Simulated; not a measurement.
The numbers below are computed, except where a source is named.
Species: Cf II. Configuration: [Rn] 5f9 7s1.5 7p0.5 (fractional occupations, a model configuration).

Level of theory: Dirac Kohn-Sham, PBE, spin-unpolarised, spherical densities, point nucleus; open shells fill j = l - 1/2 first (a radial shooting solver on a logarithmic mesh with Libxc functionals).

Energy parts (eV):
total: -900938.42
kinetic: 1150953.87
electron-nucleus: -2368809.15
Hartree: 331592.58
exchange-correlation: -14675.72

Orbitals (lengths in bohr, moments of r in powers of bohr; <r^-3> diverges for s and p1/2):
1s1/2: occ. 2; eigenvalue (eV) -135466.5
2s1/2: occ. 2; eigenvalue (eV) -25934.18
2p1/2: occ. 2; eigenvalue (eV) -25043.71
2p3/2: occ. 4; eigenvalue (eV) -19770.42; <r^-3> 44560
3s1/2: occ. 2; eigenvalue (eV) -6684.867
3p1/2: occ. 2; eigenvalue (eV) -6282.703
3p3/2: occ. 4; eigenvalue (eV) -5047.344; <r^-3> 11370
3d3/2: occ. 4; eigenvalue (eV) -4432.166; <r^-3> 2036
3d5/2: occ. 6; eigenvalue (eV) -4191.603; <r^-3> 1506
4s1/2: occ. 2; eigenvalue (eV) -1773.443
4p1/2: occ. 2; eigenvalue (eV) -1589.416
4p3/2: occ. 4; eigenvalue (eV) -1257.164; <r^-3> 3107
4d3/2: occ. 4; eigenvalue (eV) -971.1495; <r^-3> 529.6
4d5/2: occ. 6; eigenvalue (eV) -911.6274; <r^-3> 380.3
4f5/2: occ. 6; eigenvalue (eV) -534.8598; <r^-3> 97.57
4f7/2: occ. 8; eigenvalue (eV) -518.5478; <r^-3> 90.51
5s1/2: occ. 2; eigenvalue (eV) -413.7125
5p1/2: occ. 2; eigenvalue (eV) -339.0791
5p3/2: occ. 4; eigenvalue (eV) -254.6462; <r^-3> 785.3
5d3/2: occ. 4; eigenvalue (eV) -146.5344; <r^-3> 114.0
5d5/2: occ. 6; eigenvalue (eV) -133.9818; <r^-3> 80.38
6s1/2: occ. 2; eigenvalue (eV) -68.0890
6p1/2: occ. 2; eigenvalue (eV) -45.8455
6p3/2: occ. 4; eigenvalue (eV) -32.2044; <r^-3> 118.7
5f5/2: occ. 6; eigenvalue (eV) -17.2682; <r^-3> 10.81
5f7/2: occ. 3; eigenvalue (eV) -15.5556; <r^-3> 9.702
7s1/2: occ. 1.5; eigenvalue (eV) -11.0886
7p1/2: occ. 0.5; eigenvalue (eV) -7.1644
7p3/2: occ. 0; eigenvalue (eV) -5.8486; <r^-3> 12.08

The highest occupied level is 7p1/2 at -7.164 eV. Summed over all electrons, <r^2> = 78.83 bohr^2, which gives a Langevin (diamagnetic) susceptibility term of -62.4 x 10^-6 cm^3/mol.

The run behind this took 0.27 s of wall time on one thread (processor not recorded).
